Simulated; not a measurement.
Species: Po LVII. Configuration: [Ar] 3d10 (the NIST ground configuration). All-electron calculation, scalar-relativistic Kohn-Sham, r2SCAN, spin-polarised, spherical densities, finite nucleus; meta-GGA in the generalised Kohn-Sham scheme; Fermi nuclear charge, rms radius 5.5628 fm. Program: a radial shooting solver on a logarithmic mesh with Libxc functionals.

Unscreened Slater integrals over Kohn-Sham orbitals (cm^-1). They are taken over the spin-up orbitals.

\begin{tabular}{lr}
integral & value \\ \hline
F0(3d,3d) & 1324300 \\
F2(3d,3d) & 680230 \\
F4(3d,3d) & 438980 \\
F0(3d,3p) & 1236800 \\
F2(3d,3p) & 595130 \\
G1(3d,3p) & 644500 \\
G3(3d,3p) & 428450 \\
F0(3d,3s) & 1241500 \\
G2(3d,3s) & 513350 \\
F0(3d,2p) & 1686100 \\
F2(3d,2p) & 496150 \\
G1(3d,2p) & 460220 \\
G3(3d,2p) & 264530 \\
F0(3p,3p) & 1186500 \\
F2(3p,3p) & 593210 \\
F0(3p,3s) & 1188400 \\
G1(3p,3s) & 776670 \\
F0(3p,2p) & 1578700 \\
F2(3p,2p) & 393310 \\
G0(3p,2p) & 158300 \\
G2(3p,2p) & 173640 \\
F0(3s,3s) & 1192800 \\
F0(3s,2p) & 1562800 \\
G1(3s,2p) & 159140 \\
F0(2p,2p) & 3364400 \\
F2(2p,2p) & 1583500 \\
\end{tabular}

The calculation behind this took 0.14 s (wall time) on one thread (processor not recorded).
